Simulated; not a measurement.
Values are calculated unless marked as measured or tabulated.
Isoelectronic series with 38 electrons, all held in the configuration [Kr] 5s2, which need not be the ground one along the series. Code: a radial shooting solver on a logarithmic mesh with Libxc functionals. Model: Dirac Kohn-Sham, PBE, spin-unpolarised, spherical densities, point nucleus. Total energies (hartree) and mean radii <r> (bohr):

ion    E (hartree)   5s1/2   4p3/2
Sr     -3179.79759   4.333   1.579
Pd8+   -5026.38491   1.805  0.9513
Xe16+  -7345.23770   1.237  0.6980
Sm24+  -10158.8476  0.9490  0.5541
Yb32+  -13498.5534  0.7695  0.4598
Pt40+  -17406.7118  0.6450  0.3927
Rn48+  -21941.2550  0.5525  0.3422
Pu56+  -27183.8239  0.4802  0.3029
No64+  -33255.1389  0.4216  0.2712
Ds72+  -40347.3484  0.3723  0.2451
Og80+  -48804.3192  0.3293  0.2232

Timing: 11 timed runs behind this took 0.11 to 0.13 s of wall time each (median 0.12 s), on one thread (processor not recorded).
